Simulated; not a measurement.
Harmonic frequencies (cm⁻¹) at PBE0-D4/def2-TZVP from the program: 83, 84, 101, 129, 179, 320, 409, 426, 561, 724, 951, 967, 1338, 1471, 1478, 1624, 3050, 3130, 3134, 3816, 3911.

Each molecule was computed in one conformer, which needn't be the lowest.

(1) Which molecule is it?
A. `CC#[N+][Cu-][NH2]`
B. `C[S][Cu-][OH2+]`
C. `CC#[N+][Cu-][OH]`
D. `[SiH3][N]([SiH3])[Cu]`

Results:

(1) B.

Wall-clock times of runs on species here: PBE0-D4/def2-TZVP vibrational analysis (4 runs), 82 s to 2.2 min each. They ran on 4 threads of Arm Neoverse V2 or Intel Xeon 6975P-C. Shared hosts; development build.
